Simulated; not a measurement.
Reaction (ligand exchange at the Si–N bond): `N[SiH2][SiH3]` + `O=C(O)O` → `O=C(O)O[SiH2][SiH3]` + NH₃

Computed with an electronic-structure code on PBE0-D4/def2-TZVP structures; ΔE is electronic, products minus reactants. CBS: MP2 limit from def2 TZ/QZ plus the TZ coupled-cluster correction, frozen cores. This one scheme is used for every species. Functionals use def2-TZVPP. B3LYP here is the variant with VWN-RPA as its local correlation; programs differ in this. Each species was taken in one conformer, which may not be the lowest.

| level | ΔE (kcal/mol) | difference from CCSD(T)/CBS |
| --- | --- | --- |
| PBE-D4 | -8.7 | 1.8 |
| r2SCAN-D4 | -9.6 | 0.9 |
| B3LYP-D4 | -10.1 | 0.4 |
| ωB97X-V | -9.8 | 0.7 |
| ωB97M-V | -9.9 | 0.6 |
| B2PLYP | -9.4 | 1.1 |
| PBE | -7.7 | 2.8 |
| PBE0 | -7.7 | 2.8 |
| B3LYP | -8.5 | 2.0 |
| MP2/def2-TZVPP | -10.2 | 0.3 |
| SCS-MP2/def2-TZVPP | -10.2 | 0.3 |
| CCSD/def2-TZVPP | -9.9 | 0.6 |
| MP2/def2-QZVPP | -10.3 | 0.2 |
| SCS-MP2/def2-QZVPP | -10.3 | 0.2 |
| MP2/CBS(def2) | -10.4 | 0.1 |
| CCSD/CBS(def2) | -10.1 | 0.4 |
| CCSD(T)/CBS | -10.5 | 0 |

Largest T1 diagnostic among the species: 0.015.

In def2-TZVPP, CCSD(T) changes the Hartree–Fock value by −1.1 kcal/mol (the triples alone add −0.4 kcal/mol) and MP2 changes it by −1.0 kcal/mol. The D4 term adds −1.6 kcal/mol with B3LYP and −0.9 kcal/mol with PBE0; it sums over pairs of atoms, weighted by their polarisabilities, and B3LYP, whose exchange is more repulsive, gets the larger term.

CCSD(T)/CBS has its own doubt, a few kJ/mol and more with outer-core shells, so smaller differences from it don't rank the levels.

Wall times of runs on species here (4 to 12 atoms): PBE-D4/def2-TZVPP single point (4 runs), 1.1 to 6 s each on 2 threads, plus one NVIDIA H100 GPU for one of the runs; PBE0-D4/def2-TZVP vibrational analysis (2 runs), 7.5 to 41 s each on 2 threads. They ran on AMD EPYC 7R13 or Arm Neoverse V2 (where recorded). Some hosts and some GPUs were shared, so the times are rough. The program was a development build.
